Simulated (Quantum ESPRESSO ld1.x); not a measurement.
Cf LXXXIV, 15 electrons, occupied as [Ne] 3s2 3p3 (the NIST ground configuration). Calculated with ld1.x of Quantum ESPRESSO 7.5: scalar-relativistic Kohn-Sham, revPBE, spin-unpolarised, spherical densities, point nucleus.

Unscreened Slater integrals over Kohn-Sham orbitals (hartree). Empty in this configuration: 3d.

| integral | value |
|---|---|
| F0(3p,3p) | 6.9685 |
| F2(3p,3p) | 3.4533 |
| F0(3p,3s) | 7.0323 |
| G1(3p,3s) | 4.5673 |
| F0(3p,2p) | 9.2367 |
| F2(3p,2p) | 2.4107 |
| G0(3p,2p) | 0.98453 |
| G2(3p,2p) | 1.0901 |
| F0(3p,2s) | 9.0947 |
| G1(3p,2s) | 0.79469 |
| F0(3p,3d) | 7.2728 |
| F2(3p,3d) | 3.4785 |
| G1(3p,3d) | 3.6526 |
| G3(3p,3d) | 2.4685 |
| F0(3s,3s) | 7.1160 |
| F0(3s,2p) | 9.2604 |
| G1(3s,2p) | 1.0065 |
| F0(3s,2s) | 9.1897 |
| G0(3s,2s) | 0.82257 |
| F0(3s,3d) | 7.3715 |
| G2(3s,3d) | 3.0491 |
| F0(2p,2p) | 18.712 |
| F2(2p,2p) | 8.7703 |
| F0(2p,2s) | 18.014 |
| G1(2p,2s) | 10.567 |
| F0(2p,3d) | 9.8533 |
| F2(2p,3d) | 3.0525 |
| G1(2p,3d) | 2.9249 |
| G3(2p,3d) | 1.6846 |
| F0(2s,2s) | 17.651 |
| F0(2s,3d) | 9.8184 |
| G2(2s,3d) | 2.3689 |
| F0(3d,3d) | 7.8279 |
| F2(3d,3d) | 4.0691 |
| F4(3d,3d) | 2.6384 |

Derived for the open shells (J is the average intra-shell exchange parameter used in DFT+U). 3p: J = F2/5 = 0.6907 hartree.

Timing: the calculation behind this took 1.1 s of wall time on one thread of Intel Xeon at 2.6 GHz. The host was shared with other jobs, which can slow a run.
